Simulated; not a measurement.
`CC(=S)CF` and `BCC(C)=S` differ in one atom or group.

PBE0-D4/def2-TZVP geometries, multiplicity 1. Each molecule was computed in one conformer, which needn't be the lowest.

```tsv
property	`CC(=S)CF`
LUMO energy (PBE/def2-TZVPP) / eV	-3.10
HOMO–LUMO gap (B3LYP/def2-TZVPP) / eV	4.02
HOMO–LUMO gap (PBE0/def2-TZVPP) / eV	4.46
size of the dipole moment (ωB97M-V/def2-TZVPP) / D	1.01
size of the dipole moment (PBE/def2-TZVPP) / D	1.11
HOMO energy (B3LYP/def2-TZVPP) / eV	-6.42
```

(1) Give the same properties after the change, and the shifts. (Estimate.)

## Answers

(1) The program gave:
```
                                          property  `BCC(C)=S`  shift
                 LUMO energy (PBE/def2-TZVPP) / eV       -2.78   0.32
             HOMO–LUMO gap (B3LYP/def2-TZVPP) / eV        4.00  -0.02
              HOMO–LUMO gap (PBE0/def2-TZVPP) / eV        4.44  -0.02
size of the dipole moment (ωB97M-V/def2-TZVPP) / D        2.83   1.82
    size of the dipole moment (PBE/def2-TZVPP) / D        2.79   1.68
               HOMO energy (B3LYP/def2-TZVPP) / eV       -6.01   0.41
```

Dipoles are sizes alone; their direction can turn.

B3LYP here is the variant with VWN-RPA as its local correlation; programs differ in this.

Positive LUMOs are unbound, so they and the gaps depend on the basis.

Wall times of runs on species here (10 to 12 atoms): PBE0-D4/def2-TZVPP single point (2 runs), 2.2 to 3.5 s each; B97M-V/def2-TZVPP single point, 7.5 s; PBE0-D4/def2-TZVP relaxation (2 runs), 34 to 52 s each; PBE0-D4/def2-TZVP vibrational analysis, 2.3 min. They ran on 4 threads of Arm Neoverse V1 or Arm Neoverse V2 (where recorded). Some hosts were shared, so the times are rough. The program was a development build.
